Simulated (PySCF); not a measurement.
Atom-mapped SMILES (the numbers label the heavy atoms): `[CH3:1][O:2][Si@H:3]([SiH3:4])[GeH3:5]`. Hydrogens are named by the atom that carries them.

Geometry: PBE0-D3(BJ)/def2-SVP; GIAO shifts from PySCF, gas phase, non-relativistic, averaged over equivalent atoms.

At PBE0/pcSseg-1 (173 basis functions, 44 s wall time on 1 thread of an Arm Neoverse N1, shared host):
| atoms | δ (ppm) |
| --- | --- |
| C1 | 56.1 |
| O2 | -9.4 |
| Si3 | 0.3 |
| Si4 | -104.2 |
| Ge5 | -358.9 |
| H(Si3) | 5.69 |
| H(Si4) | 3.58 |
| H(Ge5) | 3.54 |
| H(C1) | 3.50 |

Chemical shifts δ = σref − σ; ¹³C (σ = 184.41 ppm), ²⁹Si (σ = 351.99 ppm), ¹H (σ = 31.27 ppm) vs TMS; ¹⁷O (σ = 334.56 ppm) vs H2O; ⁷³Ge (σ = 1330.28 ppm) vs GeMe4, all at this level.

**Question.** Predict the values at B97-2/pcSseg-2 on the same geometry.

**Answer.** 
```
 atoms  δ at B97-2/pcSseg-2  change
    C1                 57.3    +1.2
    O2                 -6.8    +2.6
   Si3                 -4.5    -4.8
   Si4               -103.9    +0.3
   Ge5               -347.9   +11.0
H(Si3)                 5.74   +0.05
H(Si4)                 3.56   -0.02
H(Ge5)                 3.57   +0.03
 H(C1)                 3.49   -0.01
```

δ = σ(ref) − σ, references computed at the same level: ¹³C (σ = 183.46 ppm) and ²⁹Si (σ = 347.59 ppm) and ¹H (σ = 31.36 ppm) against TMS; H2O for ¹⁷O (σ = 326.24 ppm); GeMe4 for ⁷³Ge (σ = 1328.56 ppm).

The largest change is at Ge5 (germanium bonded to Si, 3 H). Cost: 361 basis functions, 2.5 min wall time on 1 thread of an Arm Neoverse N1, shared host.

Relativistic effects, spin–orbit coupling among them, are left out; they matter for Ge and for the light atoms bonded to it. Experimental scales use liquid or dissolved standards, which lie at an offset from isolated H2O (liquid H2O: subtract about 36 ppm).
